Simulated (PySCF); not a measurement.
Si(H)(Cl)2(OMe) (CH4Cl2OSi), SMILES Cl[SiH](Cl)OC. Atoms are numbered in the order given.

```xyz
9

Si     0.1495    -0.0722     0.4978
Cl     0.2193     1.7852    -0.3885
Cl     1.6463    -1.2489    -0.2409
O     -1.2630    -0.8031     0.1161
C     -2.5533    -0.2457     0.0978
H      0.3464     0.1048     1.9530
H     -3.2166    -0.9272    -0.4534
H     -2.9521    -0.1235     1.1194
H     -2.5628     0.7366    -0.4038
```
Charge 0, spin multiplicity 1.

Geometry: PBE0-D3(BJ)/def2-SVP. One conformer was computed; it need not be the lowest.

Two levels are set side by side: PBE/pcSseg-1 (PySCF) and KT2/pcSseg-1 (PySCF). GIAO shifts against H2O (¹⁷O), HCl (³⁵Cl), TMS (²⁹Si), TMS (¹H), TMS (¹³C) at the same level; non-relativistic, no solvent, atoms listed together averaged. Without spin–orbit terms, shifts of atoms bonded to Cl or Br come out too high at both levels. Differences are taken from unrounded values.

```
quantity               KT2
--------------------  ----
δ(²⁹Si) of Si1 (ppm)  -7.0
δ(¹⁷O) of O4 (ppm)    67.4
δ(¹³C) of C5 (ppm)    55.5
δ(¹H) of H6 (ppm)     6.16
```

Question: What does PBE give, and how far is it from KT2? (The exact figures need the calculation; the answer reports its results.)

Answer: 
```
quantity               PBE  PBE minus KT2
--------------------  ----  -------------
δ(²⁹Si) of Si1 (ppm)  -8.4           -1.4
δ(¹⁷O) of O4 (ppm)    70.6            3.1
δ(¹³C) of C5 (ppm)    55.9            0.5
δ(¹H) of H6 (ppm)     6.22           0.05
```

Rough cost on one machine, each run with all the roots and properties that it gave: KT2 against PBE within a factor of 2.
